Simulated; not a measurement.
Np41+, 52 electrons, occupied as [Kr] 4d10 4f6.

All-electron calculation, Dirac Kohn-Sham, BLYP, spin-unpolarised, spherical densities, finite nucleus; open shells fill j = l - 1/2 first; Fermi nuclear charge, rms radius 5.7436 fm. Program: a radial shooting solver on a logarithmic mesh with Libxc functionals.

Energy parts (eV):
part                       energy
total                  -758541.98
kinetic                 938502.47
electron-nucleus      -1875795.75
Hartree                 190242.48
exchange-correlation    -11491.19

Orbitals (lengths in bohr, moments of r in powers of bohr; <r^-3> diverges for s and p1/2; r(max) is where P^2 peaks; r(90%) holds 90 % of the orbital's charge):
orbital,occ.,eigenvalue (eV),<r^-3>,r(90%),r(max),<1/r>
1s1/2,2,-120400.7,-,0.0249,0.007972,124.8
2s1/2,2,-23917.16,-,0.0881,0.04777,31.65
2p1/2,2,-23155.91,-,0.0762,0.03396,31.65
2p3/2,4,-19114.38,36780,0.0899,0.04302,23.08
3s1/2,2,-7263.535,-,0.213,0.1347,11.56
3p1/2,2,-6914.318,-,0.205,0.1245,11.47
3p3/2,4,-5972.076,9269,0.230,0.1423,9.212
3d3/2,4,-5415.811,1649,0.206,0.1093,9.104
3d5/2,6,-5225.307,1262,0.212,0.1141,8.654
4s1/2,2,-2945.408,-,0.432,0.2939,5.176
4p1/2,2,-2786.868,-,0.432,0.2889,5.085
4p3/2,4,-2511.721,2782,0.474,0.3203,4.317
4d3/2,4,-2260.143,481.2,0.470,0.3052,4.175
4d5/2,6,-2206.612,361.4,0.482,0.3137,4.021
4f5/2,6,-1890.241,95.95,0.457,0.2581,3.821
4f7/2,0,-1874.608,90.20,0.461,0.2616,3.764
5s1/2,0,-1562.138,-,0.768,0.5552,2.733
5p1/2,0,-1489.397,-,0.780,0.5599,2.671
5p3/2,0,-1386.734,1065,0.838,0.6072,2.370

The highest occupied level is 4f5/2 at -1890.2 eV. Summed over all electrons, <r^2> = 3.199 bohr^2, which gives a Langevin (diamagnetic) susceptibility term of -2.53 x 10^-6 cm^3/mol.

Time and hardware: the run behind this took 0.13 s on one thread (processor not recorded).
